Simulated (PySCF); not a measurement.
Ionisation energy of Rn²⁺ by level of theory

Rn²⁺ [Xe] 4f14 5d10 6s2 6p4 (3P) → Rn³⁺ [Xe] 4f14 5d10 6s2 6p3 (4S), as a difference of total energies. All numbers are calculated (PySCF 2.14, scalar relativity through the core potential, in def2-TZVPPD with the def2 core potential (60 electrons) (7s6p4d2f, 59 functions)). Correlated levels: valence: 5s2 5p6 5d10 frozen. The calculations carry no spin-orbit coupling.

Problem. Order these methods by the ionisation energy they give, lowest first.
A. UHF
B. SCS-MP2 (valence)
C. CCSD(T) (valence)
D. MP2 (valence)

Solution. A (27.539 eV), D (28.153 eV), B (28.216 eV), C (28.304 eV).

Spin-orbit coupling is strong in these open shells (close to jj coupling). The scalar numbers leave it out and a first-order estimate fails, so it can dominate the gap to the real levels.

Errors of the correlated levels include the incompleteness of this basis and the frozen core.

For comparison: 29.4 ± 1 eV (semi-empirical (NIST evaluation); NIST Atomic Spectra Database, ionization energies).
